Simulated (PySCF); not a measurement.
C2H8FNSi, SMILES F[SiH2][C@@H](C)N.

Geometry optimised at TPSSh-D3(BJ)/def2-SVP. The structure was generated by enumeration; whether it is a known compound was not checked. The values are those of a single conformer.

Two levels are set side by side: PBE/def2-TZVP (PySCF) and M06-2X/def2-TZVP (PySCF). Same geometry, gas phase. Differences are taken from unrounded values.

```
quantity                       PBE
---------------------------  -----
orbital gap (eV)              4.99
highest occupied level (eV)  -5.63
lowest empty level (eV)      -0.64
dipole moment (D)             2.08
mean polarisability (bohr³)   60.7
```

### Question
These are the PBE values. What does M06-2X give? (An estimate is asked for; the answer gives what the named calculation found.)

### Answer

```csv
quantity,M06-2X,PBE minus M06-2X
orbital gap (eV),9.50,-4.51
highest occupied level (eV),-8.50,2.87
lowest empty level (eV),0.99,-1.64
dipole moment (D),2.14,-0.07
mean polarisability (bohr³),57.3,3.4
```

PBE's occupied levels lie high since its potential decays too fast outside the molecule; exact exchange lowers them and widens the gap. PBE's more diffuse valence density responds more strongly to a field. Differences between two approximate levels are no errors against the true value.

Rough cost on one machine, each run with all the roots and properties that it gave: M06-2X against PBE about 4 times.
